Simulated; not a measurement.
Consider the ligand exchange at the Al–C bond: `B[CH]([AlH2])BN` + `O[SiH2][AlH2]` → `[AlH2][O][SiH2][AlH2]` + `BCBN`.

Computed with an electronic-structure code on PBE0-D4/def2-TZVP structures; ΔE is electronic, products minus reactants. CCSD(T)/CBS is the MP2 limit (def2-TZVPP, def2-QZVPP) plus CCSD(T) − MP2 in def2-TZVPP, frozen cores. DFT in def2-TZVPP. One conformer a species, not always the lowest.

CCSD(T)/CBS gives -25.2 kcal/mol.

Q: Another level gave -21.9 kcal/mol. Which?
A. CCSD(T)/def2-TZVPP
B. PBE-D4/def2-TZVPP
C. CCSD/def2-TZVPP
D. PBE0/def2-TZVPP

A: D. PBE0 -21.9, CCSD(T)/def2-TZVPP -25.6, PBE-D4 -19.8, CCSD/def2-TZVPP -27.4 kcal/mol.

Largest T1 diagnostic among the species: 0.013.

From PBE to PBE0 (25 % exact exchange), in def2-TZVPP and without D4, ΔE moves by −1.5 kcal/mol. The D4 term adds +1.1 kcal/mol with B3LYP and +0.5 kcal/mol with PBE0; it sums over pairs of atoms, weighted by their polarisabilities, and B3LYP, whose exchange is more repulsive, gets the larger term. In def2-TZVPP, CCSD(T) changes the Hartree–Fock value by +10.6 kcal/mol (the triples alone add +1.8 kcal/mol) and MP2 changes it by +10.8 kcal/mol.

B3LYP here is the variant with VWN-RPA as its local correlation; programs differ in this.

CCSD(T)/CBS has its own doubt, a few kJ/mol and more with outer-core shells, so smaller differences from it don't rank the levels.

Wall times of runs on species here (8 to 13 atoms): PBE-D4/def2-TZVPP single point (4 runs), 3.1 to 4.5 s each; MP2/def2-QZVPP single point (4 runs), 21 to 40 s each; PBE0-D4/def2-TZVP relaxation (4 runs), 29 to 85 s each; CCSD(T)/def2-TZVPP single point (4 runs), 46 s to 6.9 min each. They ran on 2 to 4 threads of various AMD EPYC and Arm Neoverse processors. The hosts were shared with other jobs. The program was a development build.
